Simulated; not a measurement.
A set of 12 reactions (group exchange), with CCSD(T)/CBS values in kJ/mol:

```
                                                                    reaction      ΔE
        `[CH3][Ga]([F])[SiH3]` + `ClCCl` → `[SiH3]C(Cl)Cl` + `[CH3][GaH][F]`    30.1
      `[F][Sb]([F])[SiH3]` + `CSS[SiH3]` → `CSS[SiH2][SiH3]` + `[F][SbH][F]`    17.3
                           `CSBO[SiH3]` + `COCOC` → `COC(C)OC` + `[SiH3]OBS`   -18.2
                 `CB(Cl)CF` + `CC(O)(F)[SeH]` → `CB(Cl)[SeH]` + `CC(O)(F)CF`  -103.0
                              `C[SiH](F)C=N` + `C=O` → `N=CC=O` + `C[SiH2]F`    -5.5
           `F/C=N/[SiH3]` + `CC(F)[SiH2]N` → `N[SiH2]C(F)[SiH3]` + `C/N=C\F`    89.5
`[Cl][SnH2][GeH3]` + `[Cl][InH][Cl]` → `[Cl][In]([Cl])[GeH3]` + `[Cl][SnH3]`   -14.6
            `[F][SnH2][CH2]Cl` + `CC(F)C=N` → `C[CH](F)[SnH2][F]` + `N=CCCl`    22.8
           `[OH][GeH2][SeH]` + `CO[SiH2]F` → `F[SiH2]OC[SeH]` + `[OH][GeH3]`   108.8
                `C=C[Se]C=N` + `[Cl][GaH2]` → `C=[CH][GaH][Cl]` + `N=C[SeH]`   -39.3
               `B[SiH2][SiH2]CF` + `F[SiH3]` → `B[SiH2]F` + `FC[SiH2][SiH3]`    22.1
          `Cl[SiH]1CO1` + `[SiH3]O/C=C\Br` → `[SiH3]O[Si]1(Cl)CO1` + `C=CBr`  -195.8
```

Gas-phase electronic energies from the program, PBE0-D4/def2-TZVP geometries. CCSD(T)/CBS is the MP2 limit (def2-TZVPP, def2-QZVPP) plus CCSD(T) − MP2 in def2-TZVPP, frozen cores. This one scheme is used for every species. Double bonds are as drawn, so ΔE can hold a change between cis and trans. DFT in def2-TZVPP. B3LYP here is the variant with VWN-RPA as its local correlation; programs differ in this. Elements past krypton have def2 core potentials. For Br, Ga, Ge, In, Sb, Se, Sn outer-core shells are correlated without core-valence functions, which leaves a few kJ/mol of doubt a bond. Scalar relativity is left out up to krypton. One conformer a species, not always the lowest. Close contacts that the SMILES don't draw, and that count in the energies: F···B 1.84 Å in `B[SiH2][SiH2]CF`.

(1) Give the mean, mean absolute and largest difference (level minus CCSD(T)/CBS, kJ/mol) for: B3LYP-D4, ωB97X-V, ωB97M-V, PBE, PBE0, HF/def2-TZVPP, MP2/def2-TZVPP, SCS-MP2/def2-TZVPP, CCSD/def2-TZVPP, MP2/def2-QZVPP, SCS-MP2/def2-QZVPP, HF/CBS(def2), MP2/CBS(def2), CCSD/CBS(def2). (Estimate.)

The largest T1 diagnostic in the set is 0.015, for `C=O` (customary mark 0.02).

CCSD(T)/CBS is a level of theory with its own doubt, and the functionals carry their triple-zeta basis error, so these figures describe this set and don't rank the functionals.

Answers

(1) The program gave:
```tsv
level	mean	mean absolute	largest
B3LYP-D4	1.3	4.1	11.0
ωB97X-V	0.8	2.8	10.8
ωB97M-V	1.3	2.4	6.8
PBE	3.9	8.3	28.9
PBE0	2.6	5.6	18.8
HF/def2-TZVPP	-1.8	8.6	-38.8
MP2/def2-TZVPP	-0.1	3.1	-6.5
SCS-MP2/def2-TZVPP	-0.6	2.4	-5.6
CCSD/def2-TZVPP	-1.1	2.0	-6.7
MP2/def2-QZVPP	0.3	3.1	-7.2
SCS-MP2/def2-QZVPP	-0.2	2.7	-6.4
HF/CBS(def2)	-1.7	8.5	-39.3
MP2/CBS(def2)	0.6	3.1	7.0
CCSD/CBS(def2)	-0.5	1.9	-7.5
```

Wall times of runs on species here (4 to 16 atoms): PBE0-D4/def2-TZVPP single point (48 runs), 0.35 to 6.5 s each on 2 to 4 threads, plus one NVIDIA H100 GPU for one of the runs; B97M-V/def2-TZVPP single point (36 runs), 1.1 to 15 s each on 2 to 4 threads, plus one NVIDIA H100 GPU for one of the runs; wB97M-V/def2-TZVPP single point (48 runs), 1.2 to 21 s each on 2 to 4 threads, plus one NVIDIA H100 GPU for one of the runs; CCSD(T)/def2-QZVPP single point (7 runs), 4.7 to 29 s each on 2 to 4 threads, plus one NVIDIA H100 GPU for 2 of the runs; MP2/def2-QZVPP single point (41 runs), 4.4 to 42 s each on 2 to 4 threads, plus one NVIDIA H100 GPU for one of the runs; PBE0-D4/def2-TZVP vibrational analysis (36 runs), 4 s to 5.2 min each on 2 to 4 threads, plus one NVIDIA H100 GPU for one of the runs. They ran on various AMD EPYC, Arm Neoverse and Intel Xeon processors (where recorded). Some hosts and some GPUs were shared with other jobs. The program was a development build.
